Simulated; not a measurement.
Reactions of `[GaH2][I]`.

Calculated with an electronic-structure code (gas phase, PBE0-D4/def2-TZVP geometries, no zero-point term in ΔE). CCSD(T)/CBS adds triple-zeta CCSD(T) − MP2 to the extrapolated MP2 energy (def2 sets, frozen cores). This one scheme is used for every species, atoms too. Functionals use def2-TZVPP. No spin–orbit coupling; open shells (•) take unrestricted orbitals. Spin–orbit coupling would lower the free atoms: strongly for I. def2 core potentials past Kr. Bonds to Ga, I are less sure, by a few kJ/mol each and by 10 to 20 or more in all where they break to atoms, as the def2 sets lack core-valence functions. Scalar relativity is left out up to krypton. One conformer a species, not always the lowest.

```csv
reaction,CCSD(T)/CBS(def2) (kJ/mol)
`[GaH2][I]` → `[GaH2]`• + I•,378
`[GaH2][I]` + `O=C(O)O` → `O=[C](O)[GaH2]` + `OI`,296
`[GaH2][I]` + `CC[SiH2][SiH2]F` → `[F][GaH][I]` + `CC[SiH2][SiH3]`,30
`[GaH2][I]` + `BO` → `B[O][GaH2]` + HI,?
```

(1) Fill in the missing values. (Estimate.)

Largest T1 diagnostic: 0.017, for `O=[C](O)[GaH2]`.

## Answers

(1) Computed: `[GaH2][I]` + `BO` → `B[O][GaH2]` + HI: +83.2 kJ/mol.

Wall times of runs on species here (2 to 14 atoms): PBE0-D4/def2-TZVPP single point (11 runs), 0.35 to 5.5 s each; PBE0-D4/def2-TZVP vibrational analysis (9 runs), 3.6 s to 3.1 min each. They ran on 2 to 4 threads of various Arm Neoverse and Intel Xeon processors (where recorded). Some hosts were shared, so the times are rough. The program was a development build.
